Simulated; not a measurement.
Sg13+, configuration [Rn] 5f7. Calculated with a radial shooting solver on a logarithmic mesh with Libxc functionals: scalar-relativistic Kohn-Sham, PBE, spin-unpolarised, spherical densities, point nucleus.

Unscreened Slater integrals over Kohn-Sham orbitals (eV). Empty in this configuration: 6d.

F0(6p,6p): 21.379
F2(6p,6p): 11.809
F0(6p,5f): 24.617
F2(6p,5f): 10.468
G2(6p,5f): 4.8232
G4(6p,5f): 3.9854
F0(6p,6s): 22.851
G1(6p,6s): 14.080
F0(6p,5d): 25.454
F2(6p,5d): 9.4506
G1(6p,5d): 2.6473
G3(6p,5d): 2.6646
F0(6p,6d): 19.472
F2(6p,6d): 10.325
G1(6p,6d): 12.109
G3(6p,6d): 7.8132
F0(5f,5f): 32.573
F2(5f,5f): 16.841
F4(5f,5f): 11.330
F6(5f,5f): 8.4614
F0(5f,6s): 27.539
G3(5f,6s): 7.0935
F0(5f,5d): 34.966
F2(5f,5d): 17.931
F4(5f,5d): 12.063
G1(5f,5d): 22.234
G3(5f,5d): 14.065
G5(5f,5d): 10.178
F0(5f,6d): 21.634
F2(5f,6d): 7.9277
F4(5f,6d): 4.3186
G1(5f,6d): 2.6730
G3(5f,6d): 2.6052
G5(5f,6d): 2.1811
F0(6s,6s): 24.914
F0(6s,5d): 28.749
G2(6s,5d): 5.2109
F0(6s,6d): 20.431
G2(6s,6d): 6.7815
F0(5d,5d): 38.074
F2(5d,5d): 20.166
F4(5d,5d): 13.857
F0(5d,6d): 22.228
F2(5d,6d): 7.0029
F4(5d,6d): 3.4970
G0(5d,6d): 1.3864
G2(5d,6d): 1.8558
G4(5d,6d): 1.6450
F0(6d,6d): 18.128
F2(6d,6d): 9.9459
F4(6d,6d): 6.9191

Derived for the open shells (J is the average intra-shell exchange parameter used in DFT+U). 5f: F4/F2 = 0.673, F6/F2 = 0.502, J = (286 F2 + 195 F4 + 250 F6)/6435 = 1.421 eV.

Run time: the run behind this needed 0.19 s (wall time) on one thread (processor not recorded).
